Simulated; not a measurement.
Species: the iridium ion Ir3+. Configuration: [Xe] 4f14 5d6.

Method: scalar-relativistic Kohn-Sham, PBE, spin-unpolarised, spherical densities, finite nucleus; Fermi nuclear charge, rms radius 5.4032 fm; computed with a radial shooting solver on a logarithmic mesh with Libxc functionals.

Energy parts (eV):
total: -484960.66
kinetic: 538924.22
electron-nucleus: -1200850.10
Hartree: 186354.99
exchange-correlation: -9389.77

Orbitals (lengths in bohr, moments of r in powers of bohr; r(max) is where P^2 peaks):
| orbital | occ. | eigenvalue (eV) | r(max) | <1/r> | <r> |
|---|---|---|---|---|---|
| 1s | 2 | -76132.39 | 0.01082 | 92.15 | 0.01744 |
| 2s | 2 | -13345.36 | 0.06230 | 21.59 | 0.07362 |
| 2p | 6 | -11601.35 | 0.05138 | 19.36 | 0.06624 |
| 3s | 2 | -3145.823 | 0.1757 | 8.002 | 0.1905 |
| 3p | 6 | -2635.585 | 0.1745 | 7.338 | 0.1913 |
| 3d | 10 | -2073.030 | 0.1421 | 6.918 | 0.1733 |
| 4s | 2 | -696.0977 | 0.3973 | 3.418 | 0.4234 |
| 4p | 6 | -528.6867 | 0.4174 | 3.095 | 0.4505 |
| 4d | 10 | -322.8062 | 0.4262 | 2.766 | 0.4784 |
| 5s | 2 | -129.5043 | 0.8903 | 1.380 | 0.9757 |
| 4f | 14 | -93.9789 | 0.3950 | 2.317 | 0.5347 |
| 5p | 6 | -86.0523 | 1.002 | 1.173 | 1.125 |
| 5d | 6 | -36.8859 | 1.271 | 0.8377 | 1.545 |
| 6s | 0 | -31.4081 | 2.165 | 0.5324 | 2.397 |
| 6p | 0 | -22.6247 | 2.640 | 0.4332 | 2.916 |

The highest occupied level is 5d at -36.886 eV. Summed over all electrons, <r^2> = 37.34 bohr^2, which gives a Langevin (diamagnetic) susceptibility term of -29.6 x 10^-6 cm^3/mol.

Run on one thread of a shared host, so times are rough (Arm Neoverse V2): 0.15 s of CPU time, 0.15 s wall, 16 iterations on 2259 mesh points.
